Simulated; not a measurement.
Basis-set extrapolation for C3H8OSi (`C=C(C)O[SiH3]`) (PBE0-D4/def2-TZVP geometry, frozen core). Multiplicity 1, RHF reference.

```
                      def2-TZVPP   def2-QZVPP
                 HF  -482.160370  -482.178894
    MP2 correlation    -0.860053    -0.920112
CCSD(T) correlation    -0.944977      not run
```

Energies in hartree. Use E(X) = E(∞) + A·exp(−7.88·√X) for Hartree–Fock and E(X) = E(∞) + B·X^(−2.97) for correlation, with X = 3 and 4, and add CCSD(T) minus MP2 of the smaller set to the MP2 limit.

Question: What is the CCSD(T) energy at the basis-set limit?

Answer: HF limit: -482.178894 + (-0.018524) × 0.13774 = -482.18145. MP2 limit: -0.920112 + (-0.060059) × 0.74074 = -0.96460. Higher-order term: -0.944977 − (-0.860053) = -0.08492. Total: -483.23097 hartree, 3.42 eV below CCSD(T)/def2-TZVPP.

Wall times of runs on this molecule (13 atoms): PBE0-D4/def2-TZVPP single point, 3.6 s; PBE0-D4/def2-TZVP vibrational analysis, 2.5 min. They ran on 4 threads of Intel Xeon Platinum 8488C. The hosts were shared with other jobs. The program was a development build.
